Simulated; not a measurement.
Results of a calculation; reference values are marked as such.
Species: a nucleus of charge 114.2 with 114 electrons. Configuration: [Rn] 5f14 6d10 7s2 7p2.

Code: a radial shooting solver on a logarithmic mesh with Libxc functionals. Model: Dirac Kohn-Sham, LDA (Slater exchange, Perdew-Wang correlation), spin-unpolarised, spherical densities, point nucleus; open shells fill j = l - 1/2 first.

Energy parts (Ry):
part                        energy
total                 -100372.3137
kinetic                151544.5517
electron-nucleus      -285909.0144
Hartree                 35414.6111
exchange-correlation    -1422.4621

Orbitals (lengths in bohr, moments of r in powers of bohr; <r^-3> diverges for s and p1/2; r(max) is where P^2 peaks; r(90%) holds 90 % of the orbital's charge):
orbital  occ.  eigenvalue (Ry)  r(90%)   <1/r>    r(max)  <r^-3>  small-component weight
1s1/2       2        -14983.00  0.0179   204.4  0.004888       -                2.21e-01
2s1/2       2        -3076.616  0.0624   55.06   0.03298       -                5.47e-02
2p1/2       2        -2979.635  0.0526   54.53   0.02125       -                5.48e-02
2p3/2       4        -2081.424  0.0712   29.43   0.03379   79910                4.05e-02
3s1/2       2        -827.3044   0.153   18.95   0.09564       -                1.92e-02
3p1/2       2        -784.9343   0.146   18.71   0.08708       -                1.91e-02
3p3/2       4        -566.7656   0.180   12.02    0.1113   21930                1.48e-02
3d3/2       4        -508.8663   0.159   11.92   0.08394    3981                1.48e-02
3d5/2       6        -472.9084   0.167   11.00   0.08974    2600                1.39e-02
4s1/2       2        -238.5786   0.316   7.964    0.2123       -                7.50e-03
4p1/2       2        -218.7327   0.314   7.801    0.2072       -                7.38e-03
4p3/2       4        -156.1450   0.376   5.531    0.2514    6484                5.73e-03
4d3/2       4        -127.8803   0.372   5.366    0.2373    1157                5.50e-03
4d5/2       6        -118.1024   0.388   5.035    0.2484   726.7                5.17e-03
4f5/2       6        -81.03561   0.369   4.827    0.2022   199.1                4.82e-03
4f7/2       8        -78.13941   0.377   4.704    0.2069   179.5                4.68e-03
5s1/2       2        -63.24581   0.611   3.665    0.4220       -                2.89e-03
5p1/2       2        -54.48819   0.626   3.531    0.4263       -                2.76e-03
5p3/2       4        -36.23254   0.748   2.652    0.5088    1883                2.08e-03
5d3/2       4        -24.25378   0.801   2.452    0.5240   305.7                1.83e-03
5d5/2       6        -21.73582   0.838   2.314    0.5467   187.7                1.70e-03
6s1/2       2        -12.12517    1.23   1.637    0.8295       -                8.87e-04
6p1/2       2         -8.93123    1.32   1.514    0.8698       -                7.82e-04
5f5/2       6         -7.51483   0.995   1.958    0.5822   39.10                1.27e-03
5f7/2       8         -6.96466    1.02   1.906    0.5943   34.63                1.22e-03
6p3/2       4         -4.94053    1.65   1.139     1.062   385.0                5.17e-04
6d3/2       4         -1.43382    2.21  0.8814     1.250   41.24                3.16e-04
7s1/2       2         -1.15183    3.15  0.6010     1.875       -                1.45e-04
6d5/2       6         -1.10965    2.40  0.8121     1.326   23.32                2.71e-04
7p1/2       2         -0.50381    4.08  0.4740     2.212       -                8.76e-05
7p3/2       0         -0.20536    6.03  0.3175     3.122   22.27                3.69e-05

The highest occupied level is 7p1/2 at -6.855 eV. The density falls to 0.001 e/bohr^3 at r = 4.37 bohr.

The run behind this took 0.23 s (wall time) on one thread (processor not recorded).
